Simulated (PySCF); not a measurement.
PySCF input:

```python
from pyscf import gto, scf, dft

mol = gto.M(
    atom='''
    B    -0.00000000   -0.00000000   -0.83561304
    N     0.00000000    0.00000000    0.39812868
    H     0.00000000    0.00000000    1.39116444
    ''',
    basis='def2-tzvpd',
    charge=0,
    spin=1,
    symmetry='C2v',
    verbose=4,
)

mf = dft.UKS(mol, xc='tpss').density_fit(auxbasis='def2-universal-jkfit')
mf.grids.level = 3
mf.conv_tol = 1e-9
mf.max_cycle = 100
mf.max_memory = 1500
mf.kernel()
if not mf.converged:
    mf = mf.newton()
    mf.kernel(mf.make_rdm1())
mf.analyze()
```

Which total energy does the run end on?

-80.16166 Eh (TPSS/def2-TZVPD).
